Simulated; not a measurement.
Reaction (redistribution): `OB[SiH2][AlH2]` + `CBNC` → `CB[NH][AlH2]` + `C[SiH2]BO`

Calculated with an electronic-structure code (gas phase, PBE0-D4/def2-TZVP geometries, no zero-point term in ΔE). CCSD(T)/CBS is the MP2 limit (def2-TZVPP, def2-QZVPP) plus CCSD(T) − MP2 in def2-TZVPP, frozen cores. Functionals use def2-TZVPP. B3LYP here is the variant with VWN-RPA as its local correlation; programs differ in this. One conformer a species, not always the lowest. Close contacts that the SMILES don't draw, and that count in the energies: H···Al 1.95 Å in `CB[NH][AlH2]`.

CCSD(T)/CBS gives -32.8 kcal/mol.

**Question.** Another level gave -32.7 kcal/mol. Which?
A. MP2/def2-TZVPP
B. PBE-D4/def2-TZVPP
C. B3LYP/def2-TZVPP
D. r2SCAN-D4/def2-TZVPP

**Answer.** D. r2SCAN-D4 -32.7, B3LYP -29.8, MP2/def2-TZVPP -35.0, PBE-D4 -28.2 kcal/mol.

**Question.** What do rigid-rotor, harmonic-oscillator terms from PBE0-D4/def2-TZVP frequencies (298.15 K, 1 bar) make of the CCSD(T)/CBS value? (Estimate.)

**Answer.** The calculation gave: ΔZPE = -0.9 kcal/mol, ΔH = -34.1 kcal/mol, ΔS = -19 J/(mol·K), ΔG = -32.8 kcal/mol. Modes under 50 cm⁻¹ make the entropy rough.

Largest T1 diagnostic among the species: 0.015.

From PBE to PBE0 (25 % exact exchange), in def2-TZVPP and without D4, ΔE moves by −1.3 kcal/mol. Leaving LDA and LC-ωPBE aside and taking each functional with its dispersion term where it has one, the values, not all of them listed here, spread over 5.8 kcal/mol, from ωB97M-V to revPBE-D4. LDA lies −1.6 kcal/mol from PBE without D4. At CCSD(T), def2-SVP lies +3.5 kcal/mol from the extrapolated value and def2-TZVPP +0.8 kcal/mol.

CCSD(T)/CBS has its own doubt, a few kJ/mol and more with outer-core shells, so smaller differences from it don't rank the levels.

Wall-clock times of runs on species here (10 to 12 atoms): revPBE-D4/def2-TZVPP single point (4 runs), 1 to 2.9 s each; PBE-D4/def2-TZVPP single point (4 runs), 1.4 to 3.6 s each; CCSD(T)/def2-SVP single point (4 runs), 1.4 to 5.5 s each; wB97M-V/def2-TZVPP single point (4 runs), 5.5 to 16 s each; MP2/def2-QZVPP single point (4 runs), 9 to 31 s each; CCSD(T)/def2-TZVPP single point (4 runs), 28 s to 7.1 min each. They ran on 2 threads of various AMD EPYC and Arm Neoverse processors (where recorded). Some hosts were shared with other jobs. The program was a development build.
